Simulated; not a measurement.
The rhenium ion Re4+, 71 electrons, occupied as [Kr] 4d10 4f14 5p6 5d5 (not the ground configuration). All-electron calculation, Dirac Kohn-Sham, PBE, spin-unpolarised, spherical densities, point nucleus; open shells fill j = l - 1/2 first. Program: a radial shooting solver on a logarithmic mesh with Libxc functionals.

Normalised radial functions P(r) = r R(r) (large component), r in bohr:

```
   r/bohr * 4f5/2, o 5p3/2, + 5d5/2 (the largest magnitude, 1.34, reaches the edge; | marks zero, & curves that meet)
 0.002081                             &
 0.002753                             &
 0.003672                             &
 0.004858                             &
 0.006479                             &o
 0.008573                             &o
  0.01143                             & o
  0.01513                             &  o
  0.02018                             &   o
   0.0267                             *+   o
  0.03561                             *+   o
  0.04712                             * +  o
  0.06284                             |* o+
  0.08315                            o| *  +
   0.1109                        o    |    *+
   0.1467                     o       |    +   *
   0.1957                        o    |+             *
    0.259                         +   |   o                *
   0.3454                     +       |          o              *
    0.457                      +      |        o                 *
   0.6095                          o  +                      *
   0.8064            o                |        +       *
    1.076       o                     |         *      +
    1.423            o                |    *            +
    1.898                    o        | *           +
    2.511                          o  *       +
     3.35                            o*  +
    4.432                             &+
```

4f5/2: eigenvalue -96.506 eV, 0 radial nodes, <r> = 0.568 bohr, 90 % of the charge inside 0.929 bohr. 5p3/2: eigenvalue -92.160 eV, 3 radial nodes at r = 0.0801, 0.231, 0.570 bohr, <r> = 1.19 bohr, 90 % of the charge inside 1.72 bohr. 5d5/2: eigenvalue -48.391 eV, 2 radial nodes at r = 0.209, 0.618 bohr, <r> = 1.56 bohr, 90 % of the charge inside 2.32 bohr.

Run time: the run behind this needed 0.17 s on one thread of Arm Neoverse V2. The host was shared with other jobs.
